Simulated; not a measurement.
An input meant for `C1#CC=CC#CC=CC#CC=CC#CC=C1` (charge 0, singlet; with a point charge).

```yaml
crystal:
  periodic: [false, false, false]
  atoms:
    - {symbol: C, position_ang: [4.888542, -0.562240, -1.625301]}
    - {symbol: C, position_ang: [4.241235, -2.743468, -1.158006]}
    - {symbol: C, position_ang: [3.609971, -5.284644, -0.714251]}
    - {symbol: C, position_ang: [1.778692, -6.122755, 0.903881]}
    - {symbol: C, position_ang: [0.212854, -4.587126, 2.401508]}
    - {symbol: C, position_ang: [-1.208378, -3.352575, 3.762079]}
    - {symbol: C, position_ang: [-2.801466, -2.035116, 5.429179]}
    - {symbol: C, position_ang: [-4.272424, -0.001185, 4.817854]}
    - {symbol: C, position_ang: [-4.444325, 1.121480, 2.417240]}
    - {symbol: C, position_ang: [-4.685028, 2.184282, 0.365973]}
    - {symbol: C, position_ang: [-5.107875, 3.397826, -1.958101]}
    - {symbol: C, position_ang: [-3.276687, 4.235808, -3.576369]}
    - {symbol: C, position_ang: [-0.656925, 4.027674, -3.193704]}
    - {symbol: C, position_ang: [1.652114, 3.911477, -2.970126]}
    - {symbol: C, position_ang: [4.299241, 3.921879, -2.756737]}
    - {symbol: C, position_ang: [5.770520, 1.888157, -2.145491]}
    - {symbol: H, position_ang: [4.722476, -6.710371, -1.729641]}
    - {symbol: H, position_ang: [1.527335, -8.172684, 1.093610]}
    - {symbol: H, position_ang: [-2.895518, -2.739439, 7.377629]}
    - {symbol: H, position_ang: [-5.461885, 0.809335, 6.311045]}
    - {symbol: H, position_ang: [-7.085221, 3.734256, -2.485611]}
    - {symbol: H, position_ang: [-3.890244, 5.196299, -5.309101]}
    - {symbol: H, position_ang: [5.257970, 5.715750, -3.161984]}
    - {symbol: H, position_ang: [7.825008, 2.167381, -2.095613]}
basis:
  gaussian: {orbitals: cc-pVDZ, point_charges: [{charge: -1.00, position_ang: [8.358, -0.387, -0.212]}]}
hamiltonian: {xc: {name: wB97X-V}}
scf: {lower_state_search: off}
output: {forces: true}
```

```sh
$ dft run in.yaml --threads 4 --pin off --events-out ev --progress --plain --max-ram 6963MiB
```

Output, abridged:

```
Functional definition: wB97X-V
  name "wB97X-V"
  cite "Mardirossian & Head-Gordon, Phys. Chem. Chem. Phys. 16, 9904 (2014) doi:10.1039/C3CP54374A"
  cite "Becke, J. Chem. Phys. 107, 8554 (1997) doi:10.1063/1.475007"
  cite "Vydrov & Van Voorhis, J. Chem. Phys. 133, 244103 (2010) doi:10.1063/1.3521275"
  parameter omega = 0.3/bohr
  parameter cx = 0.167
  parameter cx1 = 0.603
  parameter cx2 = 1.194
  parameter css0 = 0.556
  parameter css1 = -0.257
  parameter cos0 = 1.219
  parameter cos1 = -1.850
  parameter b = 6.0
  parameter c = 0.01
  exchange = spin_sum(e_x_unif_sr(omega)*poly(b97_u_x, 1 - cx, cx1, cx2)) + cx*exact_x_sr(omega) + exact_x_lr(omega)
  correlation = spin_sum(e_c_pw_same_spin*poly(b97_u_same, css0, css1))
      + integral(e_c_pw_opposite_spin*poly(b97_u_opposite, cos0, cos1)) + vv10(b, c)
these checks for a lower state are left out or cut short: stability, starts, cluster_reference, orbital_swaps, neighbouring_geometries, increment
2464 factors; integrals over basis functions are off by at most 1.9e-3 eV
784 factors; integrals over basis functions are off by at most 3.9e-5 eV
mean field evaluation 1: about -16477.6051 eV, gradient 1.0e2 eV
mean field evaluation 2: about -12643.6725 eV, gradient 4.7e2 eV
mean field evaluation 4: about -15823.9572 eV, gradient 3.4e2 eV
mean field evaluation 8: about -16569.1041 eV, gradient 3.0e1 eV
mean field evaluation 16: about -16579.5604 eV, gradient 1.0e0 eV
mean field evaluation 32: about -16579.8179 eV, gradient 5.1e-6 eV
mean field -16579.81790193 eV, -609.2970696919 hartree, gradient 2.8e-6 eV, S^2 0.000000; 0 other end points of the search recorded, 0 dependent functions left out
the calculation of the forces begins
reference -16579.81789636 eV, -609.2970694870 hartree; 52, 52 occupied and 212, 212 virtual orbitals, 2464 factors
Total energy: -16579.81789636 eV, -609.2970694870 hartree
Atom 0 at     4.888542    -0.562240    -1.625301 Å, force    -1.275253    -4.999374     1.058708 eV/Å
Atom 1 at     4.241235    -2.743468    -1.158006 Å, force     1.603593     5.025546    -0.977475 eV/Å
Atom 2 at     3.609971    -5.284644    -0.714251 Å, force     0.150485    -2.922642    -0.395476 eV/Å
Atom 3 at     1.778692    -6.122755     0.903881 Å, force     0.975470    -2.613419    -1.170740 eV/Å
Atom 4 at     0.212854    -4.587126     2.401508 Å, force    -2.915744     2.818137     3.112727 eV/Å
Atom 5 at    -1.208378    -3.352575     3.762079 Å, force     2.911434    -2.847839    -3.078580 eV/Å
Atom 6 at    -2.801466    -2.035116     5.429179 Å, force    -1.189019     0.726244     2.636076 eV/Å
Atom 7 at    -4.272424    -0.001185     4.817854 Å, force    -0.476984    -0.224909     2.956526 eV/Å
Atom 8 at    -4.444325     1.121480     2.417240 Å, force    -0.682370     2.039460    -4.528886 eV/Å
Atom 9 at    -4.685028     2.184282     0.365973 Å, force     0.614925    -1.993404     4.532274 eV/Å
Atom 10 at    -5.107875     3.397826    -1.958101 Å, force    -1.642662     0.999247    -2.267742 eV/Å
Atom 11 at    -3.276687     4.235808    -3.576369 Å, force    -2.329978     0.422393    -1.538300 eV/Å
Atom 12 at    -0.656925     4.027674    -3.193704 Å, force     4.589956     0.144933     0.633398 eV/Å
Atom 13 at     1.652114     3.911477    -2.970126 Å, force    -4.651144    -0.102376    -0.678658 eV/Å
Atom 14 at     4.299241     3.921879    -2.756737 Å, force     2.652521     1.343664     0.074072 eV/Å
Atom 15 at     5.770520     1.888157    -2.145491 Å, force     2.290067     2.126116    -0.325327 eV/Å
Atom 16 at     4.722476    -6.710371    -1.729641 Å, force    -1.862010     2.126500     1.810272 eV/Å
Atom 17 at     1.527335    -8.172684     1.093610 Å, force     0.618434     3.233962    -0.392818 eV/Å
Atom 18 at    -2.895518    -2.739439     7.377629 Å, force    -0.090065     1.220264    -3.102434 eV/Å
Atom 19 at    -5.461885     0.809335     6.311045 Å, force     1.897539    -1.528929    -2.277660 eV/Å
Atom 20 at    -7.085221     3.734256    -2.485611 Å, force     3.227228    -0.326308     0.721862 eV/Å
Atom 21 at    -3.890244     5.196299    -5.309101 Å, force     0.777394    -1.396553     2.890941 eV/Å
Atom 22 at     5.257970     5.715750    -3.161984 Å, force    -1.321100    -2.940966     0.591843 eV/Å
Atom 23 at     7.825008     2.167381    -2.095613 Å, force    -3.618012    -0.404924    -0.116533 eV/Å
Dipole moment:     2.012893    -0.257075    -0.200051 e Å
Checks for a lower state left out: stability, starts, cluster_reference, orbital_swaps, neighbouring_geometries, increment
```

Problem. What is wrong with this run?

Solution. The coordinates are in bohr but typed as ångström. The calculation finished and met its thresholds. The result belongs to that input, not to the species as meant.

The run behind this (24 atoms in its input) took 39 s (wall time) on 4 threads of Arm Neoverse V2. The host was shared, so the time is rough. The program was a development build.
